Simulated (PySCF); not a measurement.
## A ladder of Hamiltonians for Lv¹⁰⁶⁺ (livermorium, charge +106)

Occupied: 1s1/2, 2s1/2, 2p1/2, 2p3/2. Hartree-Fock calculated with PySCF 2.14 in an even-tempered Gaussian basis (18 s from 42 bohr⁻², ratio 2.3; 16 p from 50 bohr⁻², ratio 2.3), Gaussian nucleus throughout. NR is non-relativistic, sf-X2C the spin-free one-electron X2C Hamiltonian, X2C adds the bare one-electron spin-orbit term, X2C-SNSO screens it by Boettger's factors, DC is four-component Dirac-Coulomb, and the Gaunt and Breit terms are added at first order (total energies over the DC spinors, levels after relaxing the spinors in that mean field). QED terms are absent. Levels marked empty are virtual spinors of this ion.

```tsv
level (eV)	NR	sf-X2C	X2C	X2C-SNSO
1s1/2	-175546.5	-225372.7	-225048.2	-225062.9
2s1/2	-41336.4	-56668.1	-56582.8	-56586.5
2p1/2	-40725.1	-44982.7	-56028.6	-55704.4
2p3/2	-40725.1	-44982.7	-42064.5	-42108.9
3s1/2 (empty)	-17679.7	-22532.3	-22516.0	-22516.8
3p1/2 (empty)	-17466.4	-19248.9	-22285.8	-22200.9
3p3/2 (empty)	-17466.4	-19248.9	-18398.1	-18411.1
```

**Question.** Where do the four-component calculations put these levels?

**Answer.** 1s1/2: DC -225596.4, DC+Gaunt -224446.8, DC+Breit -224511.4; 2s1/2: DC -56699.0, DC+Gaunt -56541.6, DC+Breit -56556.1; 2p1/2: DC -55867.3, DC+Gaunt -55598.2, DC+Breit -55615.5; 2p3/2: DC -42158.4, DC+Gaunt -42032.0, DC+Breit -42051.2; 3s1/2 (empty): DC -22543.9, DC+Gaunt -22501.1, DC+Breit -22506.8; 3p1/2 (empty): DC -22244.6, DC+Gaunt -22176.1, DC+Breit -22182.9; 3p3/2 (empty): DC -18422.4, DC+Gaunt -18388.9, DC+Breit -18395.8 (eV).

```
Hamiltonian  E (hartree)  E − E(DC) (hartree)  CPU seconds
         NR  -25906.5554            6466.1762         0.38
     sf-X2C  -31953.5790             419.1527         0.31
        X2C  -32346.5914              26.1402         0.31
   X2C-SNSO  -32328.8500              43.8816         0.31
         DC  -32372.7316               0.0000           14
   DC+Gaunt  -32303.0535              69.6782           24
   DC+Breit  -32308.2867              64.4449           67
```

Weight of the small component: 1s1/2 0.226, 2s1/2 0.0572, 2p1/2 0.0580, 2p3/2 0.0431, 3s1/2 0.0224, 3p1/2 0.0225, 3p3/2 0.0184.

The whole ladder took 110 s of wall time on 1 thread of Neoverse-V2 (shared host), launched as `OMP_NUM_THREADS=1 python relrun3.py TASK.json OUT` (a driver that calls PySCF for each Hamiltonian).
